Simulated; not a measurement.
Values are calculated unless marked as measured or tabulated.
All-electron atom: Al12+ in 1s1.

Code: a radial shooting solver on a logarithmic mesh with Libxc functionals. Model: scalar-relativistic Kohn-Sham, PBEsol, spin-polarised, spherical densities, point nucleus; open shells are filled with parallel spins first.

Energy parts (eV):
part                     energy
total                 -2297.812
kinetic                2307.982
electron-nucleus      -4612.520
Hartree                 110.642
exchange-correlation   -103.916

Orbitals (lengths in bohr, moments of r in powers of bohr):
orbital	occ.	eigenvalue (eV)	<r^4>
1s up	1	-2217.321	0.0007970
2p up	0	-517.2322	0.06704

The highest occupied level is 1s up at -2217.3 eV. Summed over all electrons, <r^2> = 0.01779 bohr^2, which gives a Langevin (diamagnetic) susceptibility term of -0.0141 x 10^-6 cm^3/mol. Spin moment in Bohr magnetons: 1. The density falls to 0.001 e/bohr^3 at r = 0.52 bohr. For comparison, the ionisation energy in NIST's Atomic Spectra Database is 2304.1 eV (theoretical). In exact Kohn-Sham theory the highest level is minus the ionisation energy, but local and semilocal functionals leave it too shallow, through self-interaction and a potential that decays too fast; potentials with the right tail come closer.

Time and hardware: the run behind this took 0.02 s of wall time on one thread (processor not recorded).
